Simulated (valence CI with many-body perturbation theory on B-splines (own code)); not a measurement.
Results of a calculation; reference values are marked as such.
## Ladder of approximations for Cn CVI

Method: valence CI with perturbative core correlation (CI+MBPT): five valence electrons over a frozen Dirac-Fock core [He], a basis of 9 s, 9 p, 8 d, 6 f, 3 g, 1 h functions for each j, with the one-electron correlation potential Σ1 (screened to all orders), the two-electron term Σ2, the three-electron term Σ3, Breit, model QED; selected single and double excitations, second order for the rest (own B-spline code, finite nucleus).

The last digits are not significant, and no measured levels were compared; by estimate large intervals hold to a few tenths of a per cent, small ones and those within an open d or f shell to about a per cent. Among the levels kept, up to 1700 cm⁻¹ of a level comes from second order outside the variational space, and about a tenth of that is noise between levels of different J, which matters for small intervals. The start configuration was taken from a lighter ion of the sequence.

Each rung adds one term. CI alone is the Dirac-Coulomb CI over the frozen core; QED comes last and gives the full result, which names the levels. Energies are above (2s^2 2p1/2^2 2p3/2) J=3/2 on the same rung, in eV.

Levels are named by their leading jj configuration (3d3/2^4 stands for four electrons in 3d with j = 3/2), which in mixed levels can hold well under half, so a name can repeat and another be missing. Letters in brackets count levels of one name in rising energy.

| Level | CI alone | Σ1 | Σ2 | Σ3 | Breit | QED | Full |
| --- | --- | --- | --- | --- | --- | --- | --- |
| (2s^2 2p1/2 2p3/2^2) J=3/2 | 11278 | +1.1 | +0.3 | -0.4 | -141.1 | -5.7 | 11133 |
| (2s^2 2p1/2 2p3/2^2) J=5/2 | 11326 | +1.1 | +0.3 | -0.4 | -177.7 | -5.7 | 11144 |
| (2s^2 2p1/2 2p3/2^2) J=1/2 | 11393 | +1.1 | +0.5 | -0.5 | -129.7 | -5.8 | 11259 |
| (2s 2p1/2^2 2p3/2^2) J=5/2 | 11908 | 0.0 | -0.6 | -0.6 | -71.6 | -85.7 | 11750 |
| (2s 2p1/2^2 2p3/2^2) J=1/2 | 12069 | 0.0 | -0.6 | -0.7 | -29.3 | -85.8 | 11953 |
| (2s 2p1/2^2 2p3/2^2) J=3/2 | 12093 | 0.0 | -0.9 | -0.8 | -49.2 | -85.8 | 11956 |
| (2s^2 2p1/2^2 3s) J=1/2 | 19005 | +0.2 | +0.5 | -0.3 | -16.2 | +10.3 | 18999 |
| (2s^2 2p1/2^2 3p1/2) J=1/2 | 19191 | -0.1 | +0.4 | -0.3 | +10.9 | -13.6 | 19188 |
| (2s^2 2p3/2^3) J=3/2 | 22745 | +2.1 | +0.5 | -0.8 | -263.9 | -12.6 | 22470 |
| (2s^2 2p1/2^2 3p3/2) J=3/2 | 22523 | +0.2 | +0.2 | -0.3 | -28.8 | -13.6 | 22480 |
| (2s^2 2p1/2^2 3d3/2) J=3/2 | 22670 | +0.2 | +0.3 | -0.3 | -27.4 | -18.4 | 22625 |
| (2s 2p1/2 2p3/2^3) J=3/2 [a] | 23245 | +1.1 | 0.0 | -0.8 | -182.6 | -92.0 | 22971 |
| (2s 2p1/2 2p3/2^3) J=5/2 | 23327 | +1.1 | -0.2 | -0.9 | -229.8 | -91.9 | 23005 |
| (2s 2p1/2 2p3/2^3) J=3/2 [b] | 23450 | +1.1 | -0.3 | -1.0 | -200.4 | -92.0 | 23157 |
| (2s 2p1/2 2p3/2^3) J=1/2 | 23436 | +1.1 | -0.3 | -1.0 | -182.8 | -92.0 | 23161 |
| (2s^2 2p1/2^2 3d5/2) J=5/2 | 23340 | +0.3 | +0.3 | -0.3 | -40.4 | -17.2 | 23283 |
| (2p1/2^2 2p3/2^3) J=3/2 | 24114 | +0.1 | -1.3 | -1.2 | -92.9 | -171.2 | 23847 |
| (2s^2 2p1/2^2 4s) J=1/2 | 29093 | +0.2 | +0.4 | -0.3 | -35.2 | -7.1 | 29051 |
| (2s^2 2p1/2^2 4p1/2) J=1/2 | 29168 | +0.1 | +0.4 | -0.3 | -29.2 | -16.7 | 29122 |

The middle columns are the shifts that each term adds.

**Question.** How does the ionisation energy move along the ladder, and which term matters most?

**Answer.** CI alone 40669, + Σ1 40669, + Σ2 40670, + Σ3 40669, + Breit 40627, + QED 40608 eV. The largest step is Breit, -42 eV.

Time and hardware: the calculation behind this needed 3 min on one thread of AMD EPYC 7R43 (Zen 3). The host was shared with other jobs, which can slow a run.
